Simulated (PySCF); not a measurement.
# A computed series MF2

Computed with PySCF 2.14.0, PBE0, def2-SVP on the ligands, density fitting, scalar-relativistic core potentials, no spin-orbit coupling, vacuum. Each member is relaxed from one template within its symmetry. Distances are means of the shortest metal–ligand contacts, charges and spins Mulliken's; removal energies are rigid, with the ligand's formal charge and no counterpoise, so too large; for an anion taken off a cation in vacuum most of it is the attraction of opposite charges, and multiply charged cations can part far more cheaply with an electron moved from ligand to metal. lcecp potentials hold a fixed number of 4f electrons in the core, out of states, spins and gaps.

| metal | basis on the metal | point group | M–F (Å) | charge on M (e) | dipole (D) | removal of one F (eV) | strongest infrared band, degenerate modes summed (cm⁻¹) | unstable modes (below −25 cm⁻¹) |
| --- | --- | --- | --- | --- | --- | --- | --- | --- |
| Tm | lcecp-0-SVP with ECP59 | C2v | 2.079 | 1.07 | 5.74 | 10.09 | 508 | 0 |
| Pb | def2-SVP with ECP60 | C2v | 2.052 | 0.96 | 4.79 | 10.38 | 558 | 0 |

Q: Order these by the M–F distance, lowest first.
A. No, Stuttgart RSC 1997 with ECP60
B. Gd, lcecp-0-SVP with ECP54
C. Ce, lcecp-0-SVP with ECP48
D. Sm, lcecp-0-SVP with ECP52
E. Yb, def2-SVP with ECP28

A: E (2.008), A (2.050), B (2.111), D (2.128), C (2.175).

Q: What else do they give?

A: 
```
metal             basis on the metal  point group  M–F (Å)  charge on M (e)  dipole (D)  removal of one F (eV)  strongest infrared band, degenerate modes summed (cm⁻¹)  unstable modes (below −25 cm⁻¹)
   Ce         lcecp-0-SVP with ECP48          C2v    2.175             1.06        6.55                   9.55                                                      492                                0
   Sm         lcecp-0-SVP with ECP52          C2v    2.128             1.05        6.39                   9.76                                                      498                                0
   Gd         lcecp-0-SVP with ECP54          C2v    2.111             1.06        6.27                   9.86                                                      502                                0
   Yb            def2-SVP with ECP28          C2v    2.008             1.06        6.00                  10.16                                                      533                                0
   No  Stuttgart RSC 1997 with ECP60          C2v    2.050             1.02        6.38                  10.12                                                      518                                0
```

From Ce to Tm the M–F distance shrinks by 0.10 Å, the lanthanide contraction, and the energy to remove one F rises by 0.53 eV.

One start shape was tried for each, so a minimum needn't be the lowest isomer. Oxidation states forced by the potential, rare, strongly oxidising or of another configuration in reality: CeF2, GdF2.

Cost: 28 timed runs behind this (inputs of 3 atoms) took 0.3 to 32 s of wall time each (median 6.9 s), on 2 threads of various Arm Neoverse processors. The hosts were shared, so the times are rough.
